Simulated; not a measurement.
Results of a calculation; reference values are marked as such.
All-electron atom: Pd in [Kr] 4d10. Level of theory: Dirac Kohn-Sham, PBEsol, spin-unpolarised, spherical densities, finite nucleus; Fermi nuclear charge, rms radius 4.5318 fm (a radial shooting solver on a logarithmic mesh with Libxc functionals).

Unscreened Slater integrals over Kohn-Sham orbitals (cm^-1). Large and small components are both included. Empty in this configuration: 5s1/2.

integral,value
"F0(4d5/2,4d5/2)",126970
"F2(4d5/2,4d5/2)",60309
"F4(4d5/2,4d5/2)",38576
"F0(4d5/2,4d3/2)",128300
"F2(4d5/2,4d3/2)",61037
"G2(4d5/2,4d3/2)",61008
"G4(4d5/2,4d3/2)",39055
"F0(4d5/2,4p3/2)",150100
"F2(4d5/2,4p3/2)",70417
"G1(4d5/2,4p3/2)",87302
"G3(4d5/2,4p3/2)",52764
"F0(4d5/2,4p1/2)",151640
"G3(4d5/2,4p1/2)",52063
"F0(4d5/2,5s1/2)",72651
"G2(4d5/2,5s1/2)",13613
"F0(4d3/2,4d3/2)",129680
"F2(4d3/2,4d3/2)",61802
"F0(4d3/2,4p3/2)",152110
"F2(4d3/2,4p3/2)",71897
"G1(4d3/2,4p3/2)",89515
"G3(4d3/2,4p3/2)",54140
"F0(4d3/2,4p1/2)",153710
"G1(4d3/2,4p1/2)",88508
"F0(4d3/2,5s1/2)",72908
"G2(4d3/2,5s1/2)",13055
"F0(4p3/2,4p3/2)",187410
"F2(4p3/2,4p3/2)",97825
"F0(4p3/2,4p1/2)",190290
"G2(4p3/2,4p1/2)",99072
"F0(4p3/2,5s1/2)",76039
"G1(4p3/2,5s1/2)",3666.1
"F0(4p1/2,4p1/2)",193340
"F0(4p1/2,5s1/2)",76203
"G1(4p1/2,5s1/2)",3422.8
"F0(5s1/2,5s1/2)",58384

Timing: the run behind this took 0.19 s (wall time) on one thread (processor not recorded).
